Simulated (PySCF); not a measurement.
An unknown gives this computed stick spectrum. Computed, not measured: PySCF 2.14.0, density-fitted response routines, TDDFT wB97X-D/def2-SVPD, vertical, gas phase, core orbitals frozen in the response. Geometries: PBE0-D3(BJ)/def2-SVP, one conformer each. Relativistic effects are left out although some hold elements past zinc.

| state | E (eV) | λ (nm) | f |
| --- | --- | --- | --- |
| S1 | 6.68 | 185.6 | 0.089 |
| S2 | 6.99 | 177.5 | 0.136 |
| S3 | 7.10 | 174.7 | 0.078 |
| S4 | 8.49 | 146.0 | 0.034 |
| S5 | 8.78 | 141.2 | 0.0006 |
| S6 | 8.85 | 140.1 | 0.016 |
| S7 | 8.92 | 139.0 | 0.026 |
| S8 | 9.21 | 134.7 | 0.129 |
| S9 | 9.29 | 133.4 | 0.030 |
| S10 | 9.42 | 131.6 | 0.164 |

Question: Which structure fits?
A. `FB(F)C[AsH2]`
B. `C#CC[AsH2]`
C. `FC(F)C[AsH2]`

Answer: C. Its S1, at 6.68 eV, is the highest among the candidates; the nearest of the others has S1 at 6.37 eV. S1 is HOMO→LUMO (83%). Löwdin shares by element: HOMO arsenic 66%, hydrogen 16% or more, carbon 13% or more; LUMO arsenic 34%, hydrogen 19% or more, carbon 18% or more (atoms not listed hold the other 29%). At the same level the other candidates give, for their lowest levels:
- `C#CC[AsH2]`: 6.16 eV (f 0.090); 6.26 eV (f 0.006); 6.51 eV (f 0.008); 6.52 eV (f 0.118); 6.99 eV (f 0.102); T1 5.04 eV; HOMO -8.87, LUMO 1.59 eV
- `FB(F)C[AsH2]`: 6.37 eV (f 0.145); 6.75 eV (f 0.174); 7.03 eV (f 0.077); 7.96 eV (f 0.006); 8.48 eV (f 0.165); T1 5.36 eV; HOMO -9.45, LUMO 1.30 eV

Shape of the structure used: `[F:1][CH:2]([F:3])[CH2:4][AsH2:5]`: F1–C2–C4–As5 -58°, H–As5–C4–C2 82°, H–As5–C4–C2 174°.
Triplets come from the Tamm–Dancoff approximation.

Without π bonds the low states may be Rydberg-like; a valence basis with one diffuse set may place them up to an eV too high.

Timing: 3 timed runs behind this (TDDFT wB97X-D/def2-SVPD; inputs of 9 to 10 atoms) needed 34 to 50 s of wall time each, on one thread (processor not recorded).
